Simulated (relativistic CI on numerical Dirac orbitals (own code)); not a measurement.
**Level scheme of Lv83+**

Calculated at this level of theory: Dirac-Coulomb-Breit CI, orbitals from a KLI potential per configuration, model QED, unscaled Slater integrals (own radial code, finite nucleus).

CI space (outside the closed core [Ar] 3d10): 4s2 4p3, 4s2 4p2 4d, 4s 4p4, 4s2 4p 4d2, 4s2 4p2 4f, 4p5, 4s 4p3 4d, 4s2 4p 4f2, 4s 4p3 4f, 4s2 4p 4d 4f, 4p3 4d2, 4s 4p2 4d2, 4p3 4f2, 4p4 4d, 4s 4p2 4d 4f, 4p4 4f. Levels of other configurations are missing.

The lowest level is 4s2 4p3 2P°_3/2, with 50 % of that term; Hund's rules for 4s2 4p3 give 4S° with J = 3/2, of which the calculation keeps J, while another term leads.

```
No.           Configuration  Term     J   E (eV)    %  Landé g     jj configuration (%)
  1                 4s2 4p3   2P°   3/2     0.00   50    1.321              4p3/2 (100)
  2              4p2(1S) 4d    2D   3/2   315.31   44    0.780      4p1/2^2 4d3/2 (100)
  3              4p2(1S) 4d    2D   5/2   532.55   37    1.187      4p1/2^2 4d5/2 (100)
  4              4p2(1S) 4f   2F°   5/2   865.75   42    0.842      4p1/2^2 4f5/2 (100)
  5              4p2(1S) 4f   2F°   7/2   935.91   38    1.130      4p1/2^2 4f7/2 (100)
  6                 4s2 4p3   4S°   3/2  1165.88   55    1.452      4p1/2 4p3/2^2 (100)
  7                 4s2 4p3   2D°   5/2  1174.77  100    1.182      4p1/2 4p3/2^2 (100)
  8                 4s2 4p3   2P°   1/2  1188.25  100    0.640      4p1/2 4p3/2^2 (100)
  9              4s 4p4(3P)    4P   5/2  1389.25   66    1.449          4s 4p3/2^2 (98)
 10              4s 4p4(1S)    2S   1/2  1418.66   63    1.987          4s 4p3/2^2 (95)
 11              4s 4p4(3P)    2P   3/2  1420.13   48    1.176          4s 4p3/2^2 (90)
 12              4p2(3P) 4d    4F   5/2  1477.80   46    0.955   4p1/2 4p3/2 4d3/2 (99)
 13              4p2(3P) 4d    4F   3/2  1480.11   40    0.880   4p1/2 4p3/2 4d3/2 (98)
 14              4p2(3P) 4d    4D   1/2  1480.15   80    0.188   4p1/2 4p3/2 4d3/2 (99)
 15              4p2(1D) 4d    2G   7/2  1488.07   57    1.000   4p1/2 4p3/2 4d3/2 (99)
 16              4p2(3P) 4d    2D   5/2  1517.73   39    1.130   4p1/2 4p3/2 4d3/2 (98)
 17              4p2(1D) 4d    2D   3/2  1522.71   37    1.178   4p1/2 4p3/2 4d3/2 (91)
 18              4p2(1D) 4d    2P   1/2  1524.02   40    1.664   4p1/2 4p3/2 4d3/2 (96)
 19              4p2(3P) 4d    4D   7/2  1679.41   49    1.300  4p1/2 4p3/2 4d5/2 (100)
 20              4p2(1D) 4d    2G   9/2  1690.03   66    1.170  4p1/2 4p3/2 4d5/2 (100)
 21              4p2(3P) 4d    2P   3/2  1693.84   49    1.313   4p1/2 4p3/2 4d5/2 (99)
 22              4p2(3P) 4d    2F   5/2  1697.53   39    1.095  4p1/2 4p3/2 4d5/2 (100)
 23     4s 4p3(2P°)<3P°> 4d   4D°   5/2  1700.49   29    1.227      4s 4p3/2 4d3/2 (99)
 24     4s 4p3(2P°)<3P°> 4d   4D°   3/2  1701.43   30    1.226      4s 4p3/2 4d3/2 (99)
 25     4s 4p3(2P°)<3P°> 4d   4P°   1/2  1702.25   48    2.247      4s 4p3/2 4d3/2 (99)
 26     4s 4p3(2P°)<3P°> 4d   2F°   7/2  1711.33   27    1.201      4s 4p3/2 4d3/2 (99)
 27              4p2(3P) 4d    4P   5/2  1714.30   43    1.295   4p1/2 4p3/2 4d5/2 (99)
 28              4p2(1D) 4d    2F   7/2  1718.06   69    1.133   4p1/2 4p3/2 4d5/2 (99)
 29              4p2(3P) 4d    2D   3/2  1722.88   60    0.934   4p1/2 4p3/2 4d5/2 (99)
 30              4p2(3P) 4d    2P   1/2  1724.76   55    1.217   4p1/2 4p3/2 4d5/2 (99)
 31     4s 4p3(2P°)<1P°> 4d   2D°   3/2  1728.84   35    1.005      4s 4p3/2 4d3/2 (94)
 32     4s 4p3(2P°)<1P°> 4d   2F°   5/2  1736.23   36    0.924      4s 4p3/2 4d3/2 (96)
 33     4s 4p3(4S°)<3S°> 4d   4D°   1/2  1738.30   44    0.533      4s 4p3/2 4d3/2 (96)
 34              4p 4d2(3F)   4G°   5/2  1800.23   48    0.756       4p1/2 4d3/2^2 (96)
 35              4p 4d2(1S)   2P°   1/2  1836.78   48    0.637       4p1/2 4d3/2^2 (95)
 36              4p 4d2(3F)   2D°   3/2  1846.66   41    0.804       4p1/2 4d3/2^2 (94)
 37     4s 4p3(2P°)<3P°> 4d   4F°   9/2  1898.91   51    1.321      4s 4p3/2 4d5/2 (99)
 38     4s 4p3(2P°)<3P°> 4d   2D°   5/2  1918.20   30    1.355      4s 4p3/2 4d5/2 (98)
 39     4s 4p3(2P°)<3P°> 4d   2F°   7/2  1926.85   31    1.245      4s 4p3/2 4d5/2 (97)
 40     4s 4p3(2P°)<3P°> 4d   2D°   3/2  1930.05   37    1.107      4s 4p3/2 4d5/2 (97)
 41     4s 4p3(4S°)<3S°> 4d   4D°   7/2  1938.57   36    1.216      4s 4p3/2 4d5/2 (94)
 42     4s 4p3(2P°)<3P°> 4d   2P°   1/2  1950.17   50    0.740      4s 4p3/2 4d5/2 (98)
 43     4s 4p3(2P°)<1P°> 4d   2P°   3/2  1953.91   32    1.322      4s 4p3/2 4d5/2 (93)
 44     4s 4p3(2P°)<1P°> 4d   2D°   5/2  1959.01   36    1.105      4s 4p3/2 4d5/2 (93)
 45              4p 4d2(3F)   4G°   7/2  2004.67   41    0.996   4p1/2 4d3/2 4d5/2 (81)
 46              4p 4d2(1G)   2H°   9/2  2008.03   42    0.987   4p1/2 4d3/2 4d5/2 (72)
 47              4p 4d2(3P)   2D°   5/2  2008.35   20    1.020   4p1/2 4d3/2 4d5/2 (83)
 48              4p 4d2(3P)   4D°   3/2  2014.96   40    1.118   4p1/2 4d3/2 4d5/2 (93)
 49              4p 4d2(3P)   4P°   1/2  2018.20   49    1.770   4p1/2 4d3/2 4d5/2 (99)
 50  4s 4p2(1S)<2S> 4d2(3F)    4F   3/2  2018.73   44    0.510  4s 4p1/2^2 4d3/2^2 (99)
 51  4s 4p2(1S)<2S> 4d2(3F)    4F   5/2  2029.61   22    1.035  4s 4p1/2^2 4d3/2^2 (99)
 52              4p2(1D) 4f   2G°   7/2  2031.90   50    0.934   4p1/2 4p3/2 4f5/2 (83)
 53              4p2(3P) 4f   4G°   5/2  2032.18   39    0.909   4p1/2 4p3/2 4f5/2 (83)
 54              4p2(3P) 4f   4F°   3/2  2034.45   71    0.559   4p1/2 4p3/2 4f5/2 (96)
 55              4p2(3P) 4f   2F°   7/2  2035.21   21    1.075   4p1/2 4p3/2 4f5/2 (55)
 56              4p2(1D) 4f   2F°   5/2  2037.70   43    1.013   4p1/2 4p3/2 4f5/2 (68)
 57  4s 4p2(3P)<4P> 4d2(1S)    4P   1/2  2044.36   42    2.095  4s 4p1/2^2 4d3/2^2 (99)
 58              4p2(1D) 4f   2D°   3/2  2049.96   49    0.978   4p1/2 4p3/2 4f5/2 (83)
 59              4p2(1D) 4f   2H°   9/2  2051.81   39    1.003   4p1/2 4p3/2 4f5/2 (70)
 60              4p2(1D) 4f   2P°   1/2  2055.49   65    0.432   4p1/2 4p3/2 4f5/2 (99)
 61              4p 4d2(3F)   4D°   5/2  2057.41   18    1.099   4p1/2 4d3/2 4d5/2 (62)
 62              4p 4d2(3P)   2P°   3/2  2059.79   28    1.281   4p1/2 4d3/2 4d5/2 (81)
 63              4p 4d2(1G)   2F°   7/2  2069.22   27    1.111   4p1/2 4d3/2 4d5/2 (52)
 64              4p2(3P) 4f   4F°   9/2  2098.75   45    1.224   4p1/2 4p3/2 4f7/2 (99)
 65              4p2(3P) 4f   2G°   7/2  2101.38   41    1.130   4p1/2 4p3/2 4f7/2 (92)
 66              4p2(1D) 4f   2D°   5/2  2102.66   47    1.192   4p1/2 4p3/2 4f7/2 (98)
 67              4p2(1D) 4f   2H°  11/2  2106.32   66    1.138  4p1/2 4p3/2 4f7/2 (100)
 68              4p2(1D) 4f   2F°   7/2  2106.80   72    1.139   4p1/2 4p3/2 4f7/2 (96)
 69              4p2(1D) 4f   2G°   9/2  2108.41   70    1.109   4p1/2 4p3/2 4f7/2 (95)
 70              4p2(3P) 4f   2F°   5/2  2118.78   50    0.978   4p1/2 4p3/2 4f7/2 (98)
```

Energies count from the lowest computed level; ° marks odd parity. Percentages are summed over parent terms; the parents shown are those of the largest component, closed shells are left out there, and <> holds an intermediate term. Filled j subshells are mostly left out of the jj labels.

The mean weight of the leading LS term, summed over parents, in these 70 levels is 46 %, and that of the leading jj configuration (from the same eigenvectors) 93 %, so jj coupling describes them better and the LS labels are nominal.

At this charge energies of transitions that change n are usually good to better than 1 %, and those within a shell (Δn = 0) to a few per cent.

LS names give the leading component of a level, which can be under half, so a name can repeat, a term be missing and a line seem to break the LS rules.

Run time: the calculation behind this took 0.77 s on one thread (processor not recorded).
